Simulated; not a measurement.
Molecule: BeCl₂, net charge 0, singlet state. SMILES: [Cl][Be][Cl]
Coordinates optimised at B3LYP-D3(BJ)/def2-TZVP:
```
Be
Cl 1 1.8041
Cl 1 1.8041 2 180.00
```
Charge 0, spin multiplicity 1.

Wanted: vertical triplet-singlet gap, E(triplet) - E(singlet), in eV. Terms: no spin-orbit coupling; each state is the SCF solution reached for its charge and spin; dispersion terms only where a functional's name holds one; 6-31G* and kin with 6d, 5d where marked; UHF or UKS for open shells; non-relativistic. First-principles rows: single points at B3LYP-D3(BJ) geometries. Levels can end on unlike triplets.

| species | coefficient | E at B3LYP/6-31G*, Eh | E at wB97M-V/def2-TZVPD, Eh |
|---|---|---|---|
| charge 0, triplet | +1 | -935.02391 | -934.97941 |
| charge 0, singlet | -1 | -935.29555 | -935.27131 |

 1 Eh = 27.2114 eV.

Task: Work the quantity out at each level.

Result: 
- B3LYP/6-31G*: the sum of coefficient times E is 0.27164 Eh, or 7.392 eV. Result: 7.39 eV.
- wB97M-V/def2-TZVPD: the sum of coefficient times E is 0.29190 Eh, or 7.943 eV. Result: 7.94 eV.
